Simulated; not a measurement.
The numbers below are computed, except where a source is named.
W II, configuration [Xe] 4f14 5d4 6s1.

Code: a radial shooting solver on a logarithmic mesh with Libxc functionals. Model: non-relativistic Kohn-Sham, PBE, spin-unpolarised, spherical densities, point nucleus; relativity is left out, which matters for an element this heavy.

Energy parts (hartree):
| part | energy |
|---|---|
| total | -15290.8869 |
| kinetic | 15286.9152 |
| electron-nucleus | -36394.1679 |
| Hartree | 6122.8230 |
| exchange-correlation | -306.4572 |

Orbitals (lengths in bohr, moments of r in powers of bohr):
orbital,occ.,eigenvalue (hartree),<r^2>,<r>,<1/r>
1s,2,-2343.063,0.0005600,0.02047,73.45
2s,2,-385.3431,0.008767,0.08649,17.23
2p,6,-369.3714,0.006482,0.07316,17.26
3s,2,-88.18321,0.05497,0.2197,6.624
3p,6,-80.78154,0.05084,0.2097,6.574
3d,10,-66.98440,0.03955,0.1839,6.497
4s,2,-17.87151,0.2705,0.4898,2.856
4p,6,-14.77873,0.2806,0.4970,2.764
4d,10,-9.14436,0.3054,0.5137,2.566
5s,2,-2.65041,1.538,1.170,1.124
4f,14,-1.79993,0.4319,0.5889,2.133
5p,6,-1.75867,1.903,1.296,1.007
5d,4,-0.46736,4.324,1.906,0.6849
6s,1,-0.39233,11.91,3.250,0.3858

The highest occupied level is 6s at -10.676 eV. Summed over all electrons, <r^2> = 55.89 bohr^2, which gives a Langevin (diamagnetic) susceptibility term of -44.3 x 10^-6 cm^3/mol. Virial ratio -V/T = 2.00026. The density falls to 0.001 e/bohr^3 at r = 4.39 bohr. The electron density at the nucleus is 2.901e+05 e/bohr^3. For comparison, the ionisation energy in NIST's Atomic Spectra Database is 16.4 eV (semi-empirical). In exact Kohn-Sham theory the highest level is minus the ionisation energy, but local and semilocal functionals leave it too shallow, through self-interaction and a potential that decays too fast; potentials with the right tail come closer.

Beside tabulated values, note that spin-unpolarised runs miss the spin-polarisation part of the exchange energy of open shells.

Run time: the run behind this needed 0.12 s (wall time) on one thread (processor not recorded).
